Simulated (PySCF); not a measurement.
Match the calculated data to a structure.

All candidates are C7H8O2S.

| technique | computed result |
| --- | --- |
| NMR, other nuclei | isotropic shieldings of nuclei other than C and H, by class: 238 (2 O), 268 (1 S) ppm [GIAO PBE0/pcSseg-1] |
| Dipole | 1.66 D [PBE0/pcSseg-1] |
| Rotational structure | rotational constants A, B, C: 2.521, 0.916, 0.775 GHz [GFN2-xTB] |
| 1H NMR | chemical shifts (computed TMS as zero) by class: 7.23 (1 H), 7.20 (1 H), 7.09 (1 H), 6.77 (1 H), 4.14 (2 H), 4.01 (2 H) ppm [GIAO PBE0/pcSseg-1] |
| 13C NMR | chemical shifts (computed TMS as zero) by class: 155.7 (1 C), 133.3 (1 C), 132.7 (1 C), 128.7 (1 C), 106.4 (1 C), 66.5 (2 C) ppm [GIAO PBE0/pcSseg-1] |

The electronic properties come from PySCF, for the isolated species, density fitting. Levels stand in brackets. Isolated species at its GFN2-xTB geometry (one conformer only). Each NMR value is the plain mean over a class of atoms that symmetry, rotation or inversion makes alike.

Question: Which candidate is it?
A. `CS(=O)(=O)c1ccccc1`
B. `c1csc(C2OCCO2)c1`
C. `CC(=O)OCc1cccs1`

Answer: B. It is `c1csc(C2OCCO2)c1`. Numbering: `[cH:1]1[cH:2][s:3][c:4]([CH:5]2[O:6][CH2:7][CH2:8][O:9]2)[cH:10]1`. Its formula, C7H8O2S, gives 4 degrees of unsaturation: 2 rings and 2 π bonds in the structure found (Kekulé form). 7 carbons fall into 6 classes; from least to most shielded: substituted aromatic carbon [C4] (155.7 ppm), aromatic CH next to a ring sulfur [C2] (133.3 ppm), aromatic CH carbon [C1] (132.7 ppm), aromatic CH carbon [C10] (128.7 ppm), sp3 carbon bearing two oxygens [C5] (106.4 ppm), ring sp3 carbon bound to oxygen [C7/C8] (66.5 ppm, 2 C). Hydrogen classes from least to most shielded: 1 H on an aromatic CH carbon, C1 (7.23 ppm), 1 H on an aromatic CH carbon, C10 (7.20 ppm), 1 H on an aromatic CH next to a ring sulfur, C2 (7.09 ppm), 1 H on an sp3 carbon bearing two oxygens, C5 (6.77 ppm), 2 H on 2 like atoms (sp3 carbon bound to oxygen), C7/C8 (4.14 ppm), 2 H on 2 like atoms (sp3 carbon bound to oxygen), C7/C8 (4.01 ppm). The other shieldings belong to: 238 ppm, cyclic ether oxygen [O6/O9]; 268 ppm, thiophene-type sulfur [S3]. The optimised geometry has point group C1 and is an asymmetric top.

The others, at the same levels:
- `CC(=O)OCc1cccs1` fails: it has 7 carbon classes against 6; its computed 13C shifts are 175.9 (1 C), 148.0 (1 C), 136.5 (1 C), 134.7 (1 C), 131.8 (1 C), 63.7 (1 C), 22.7 (1 C) ppm, 1H shifts are 7.32 (1 H), 7.29 (1 H), 7.23 (1 H), 5.10 (2 H), 2.08 (3 H) ppm and rotational constant A is 3.066 GHz (against 2.521 GHz).
- `CS(=O)(=O)c1ccccc1` fails: it has 5 carbon classes against 6; its computed 13C shifts are 149.8 (1 C), 138.9 (1 C), 134.5 (2 C), 133.0 (2 C), 52.0 (1 C) ppm, 1H shifts are 8.17 (2 H), 7.90 (1 H), 7.85 (2 H), 2.55 (3 H) ppm and smallest rotational constant is 0.729 GHz (against 0.775 GHz).

Each candidate is one conformer, not necessarily the lowest. Dipoles, sizes and rotational constants follow the conformer. The torsions of the flexible species, by atom-mapped SMILES:
- `[CH3:1][C:2](=[O:3])[O:4][CH2:5][c:6]1[cH:7][cH:8][cH:9][s:10]1`: C1–C2–O4–C5 179°, C2–O4–C5–C6 -173°, O4–C5–C6–C7 89°
- `[CH3:1][S:2](=[O:3])(=[O:4])[c:5]1[cH:6][cH:7][cH:8][cH:9][cH:10]1`: C1–S2–C5–C6 89°

The conformers of `c1csc(C2OCCO2)c1` aren't listed.

Run times: 3 timed runs behind this (PBE0/pcSseg-1 NMR shielding; inputs of 18 atoms) took 37 to 50 s of wall time each, on one thread of Arm Neoverse V1 (where recorded). Some hosts were shared with other jobs, which can slow a run.
